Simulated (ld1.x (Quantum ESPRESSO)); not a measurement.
## Pseudopotential generation for francium: TM, PBEsol, fully relativistic.

```json
{
  "Element": "francium (Fr)",
  "Generator": "ld1.x (Quantum ESPRESSO) 7.5",
  "Type": "norm-conserving Troullier–Martins (Kleinman–Bylander form)",
  "Functional": "PBEsol",
  "Relativity": "fully relativistic",
  "Frozen core": "[Xe] 4f14 5d10",
  "Valence charge": "9",
  "Reference configuration": "6s2 6p6 7s1 7p0",
  "Partial waves": "6p (bound): rc 2.65 bohr; 6d channel at 0.2 Ry: rc 2.30 bohr; 6s (bound): rc 2.40 bohr",
  "Local potential": "the s channel",
  "Core correction": "none"
}
```

Open shells are filled in proportion to 2j + 1 (rel_dist='average').

Occupied shells without a wave of their own: 7s. They enter only through the test configuration that unscreens the potential.

All-electron outer shells of the reference configuration (PBEsol, scalar-relativistic, ld1.x):

```tsv
shell	level (eV)	outermost node (bohr)	outermost maximum (bohr)
5d	-57.61	0.47	0.90
6s	-28.53	0.88	1.58
6p	-12.24	1.01	1.93
7s	-2.17	2.12	4.58
7p	-0.58	2.81	6.92
```

Task: Does the potential have ghost states?

Result: No extra level below or beside the all-electron valence levels (p1/2, p3/2, d3/2, d5/2, s, f tested).

Its largest configuration-test error is +1798 meV (6s2 6p6 7s0 7p0), which is poor. 4 of 5 tests not solved or not reliable. Not counted: 6s2 6p6 7s0 7p1 (pseudo-atom not self-consistent, printed error -447 eV); 6s1 6p6 7s1 7p0 (an occupied level unbound or not found, printed error +4.8 eV); 6s2 6p5 7s1 7p0 (an occupied level unbound or not found, printed error +4.8 eV); 1 more.

Cost: the calculation behind this took 9.9 s of wall time on one thread (processor not recorded).
